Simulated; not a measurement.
Species: Bh I. Configuration: [Rn] 5f14 6d4.5 7s2 7p0.5 (fractional occupations, a model configuration). Calculated with a radial shooting solver on a logarithmic mesh with Libxc functionals: scalar-relativistic Kohn-Sham, BLYP, spin-unpolarised, spherical densities, point nucleus.

X-ray form factor f0, the Fourier transform of the density (f0(0) = 107):

sin(theta)/lambda (1/angstrom)  f0 (electrons)
0.05                                   105.401
0.1                                    101.518
0.15                                    96.674
0.2                                     91.619
0.25                                    86.662
0.3                                     81.908
0.4                                     73.163
0.5                                     65.577
0.6                                     59.170
0.8                                     49.301
1                                       42.223
1.25                                    35.768
1.5                                     30.780
2                                       22.930

Timing: the run behind this took 0.25 s of wall time on one thread (processor not recorded).
